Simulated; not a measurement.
Results at the PBE0-D4/def2-TZVP geometry: LUMO energy (PBE/def2-TZVPP) -3.28 eV; HOMO energy (PBE0/def2-TZVPP) -8.40 eV; LUMO energy (PBE0/def2-TZVPP) -2.60 eV.

Each molecule was computed in one conformer, which needn't be the lowest.

Task: Which molecule gave them?
A. `[NH2][Sn][SH]`
B. `[F][Sn][O][SiH3]`
C. `C[S][Sn][F]`
D. `C[O][Sn][O]C`

Result: B. The others give `C[O][Sn][O]C`: -2.55, -7.43, -1.91; `[NH2][Sn][SH]`: -2.45, -6.92, -1.81; `C[S][Sn][F]`: -3.04, -7.18, -2.42.

Wall-clock times of runs on species here: PBE0-D4/def2-TZVP vibrational analysis (3 runs), 80 s to 2.5 min each. They ran on 2 to 4 threads of Arm Neoverse V2 (where recorded). Some shared hosts; development build.
